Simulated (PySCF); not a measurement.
Al2H8N2, neutral, multiplicity 1. Atoms are numbered in the order given.

```xyz
12

Al     0.0000     0.0000    -1.4227
Al     0.0000     0.0000     1.4227
N      0.0000    -1.3629     0.0000
H      0.8169    -1.9749     0.0000
H     -0.8169    -1.9749     0.0000
H     -1.4053     0.0000    -2.1772
H      1.4053     0.0000    -2.1772
N      0.0000     1.3629     0.0000
H      0.8169     1.9749     0.0000
H     -0.8169     1.9749     0.0000
H     -1.4053     0.0000     2.1772
H      1.4053     0.0000     2.1772
```
Charge 0, spin multiplicity 1.

Geometry: PBE0-D3(BJ)/def2-SVP. The isomer is the one that the SMILES or the coordinates give; other isomers of the formula were not compared.

Calculation: TDDFT-CAM-B3LYP/def2-SVPD (PySCF).

Vertical excitations. Isolated molecule, no solvent. State labels are in the subgroup D2h.

| state | symmetry | energy (eV) | λ (nm) | f | main pairs |
|---|---|---|---|---|---|
| S1 | B1g | 6.90 | 180 | 0.000 | HOMO→LUMO+1 83 %, HOMO−1→LUMO+4 14 % |
| S2 | Au | 6.94 | 179 | 0.000 | HOMO−1→LUMO+1 81 %, HOMO→LUMO+4 16 % |
| S3 | B3g | 6.99 | 177 | 0.000 | HOMO−2→LUMO+1 93 % |
| S4 | B2g | 7.18 | 173 | 0.000 | HOMO−1→LUMO 82 % |
| S5 | B3u | 7.23 | 171 | 0.150 | HOMO→LUMO 88 % |
| S6 | B1u | 7.32 | 169 | 0.061 | HOMO−2→LUMO 90 % |
| S7 | B2g | 7.92 | 157 | 0.000 | HOMO→LUMO+2 43 %, HOMO−1→LUMO+3 36 %, HOMO−2→LUMO+6 9 %, HOMO−1→LUMO 7 % |
| S8 | B3u | 7.99 | 155 | 0.004 | HOMO−1→LUMO+2 47 %, HOMO→LUMO+3 43 % |
| S9 | B1u | 8.26 | 150 | 0.005 | HOMO−2→LUMO+3 66 %, HOMO−4→LUMO+1 17 % |
| S10 | Ag | 8.50 | 146 | 0.000 | HOMO−2→LUMO+2 88 % |
| T1 | B1g | 6.48 | 191 | 0 | HOMO→LUMO+1 74 %, HOMO−1→LUMO+4 18 % |
| T2 | Au | 6.50 | 191 | 0 | HOMO−1→LUMO+1 73 %, HOMO→LUMO+4 19 % |
| T3 | B3g | 6.68 | 186 | 0 | HOMO−2→LUMO+1 87 % |
| T4 | B3u | 6.82 | 182 | 0 | HOMO→LUMO 57 %, HOMO→LUMO+3 24 %, HOMO−1→LUMO+8 13 % |
Triplets are in the Tamm–Dancoff approximation, which puts them higher than full response would, so one can lie above its singlet here.
